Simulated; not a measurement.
Reactions of CH4AlClO, SMILES `O[CH2][AlH][Cl]`.

Computed with an electronic-structure code on PBE0-D4/def2-TZVP structures; ΔE is electronic, products minus reactants. CBS: MP2 limit from def2 TZ/QZ plus the TZ coupled-cluster correction, frozen cores. This one scheme is used for every species, atoms too. No spin–orbit coupling; open shells (•) take unrestricted orbitals. Spin–orbit coupling would lower the free atoms: a little for Al, C, Cl, O. Bonds to As are less sure, by a few kJ/mol each and by 10 to 20 or more in all where they break to atoms, as the def2 sets lack core-valence functions. Scalar relativity is left out up to krypton. One conformer a species, not always the lowest.

Order these by ΔE at CCSD(T)/CBS, lowest first. (Best estimate.)
A. `O[CH2][AlH][Cl]` + `[SiH3]N[SiH3]` → `[SiH3][N]([SiH3])[AlH][Cl]` + CH₃OH
B. `O[CH2][AlH][Cl]` → Al• + C• + Cl• + 4 H• + O•
C. `O[CH2][AlH][Cl]` + `B[AsH2]` → `B[AsH]CO` + `[AlH2][Cl]`
D. `O[CH2][AlH][Cl]` + `NCS` → `NCSCO` + `[AlH2][Cl]`
E. `O[CH2][AlH][Cl]` + `CN[SiH2]F` → `F[SiH2][AlH][Cl]` + `CNCO`
F. `O[CH2][AlH][Cl]` + H₂ → `[AlH2][Cl]` + CH₃OH
G. `O[CH2][AlH][Cl]` → `C[O][AlH][Cl]`
H. `O[CH2][AlH][Cl]` + `CC(C)N` → `CC(C)[NH][AlH][Cl]` + CH₃OH

G (-1.68 eV), A (-1.36 eV), H (-1.24 eV), F (-0.39 eV), D (-0.04 eV), C (+0.15 eV), E (+1.02 eV), B (+27.92 eV).

Largest T1 diagnostic: 0.018, for Al•.

Wall-clock times of runs on species here: PBE0-D4/def2-TZVP vibrational analysis (14 runs), 0.15 s to 3.2 min each. They ran on 2 to 4 threads of various AMD EPYC, Arm Neoverse and Intel Xeon processors (where recorded), plus one NVIDIA H100 GPU for one of the runs. Some shared hosts and GPUs; development build.
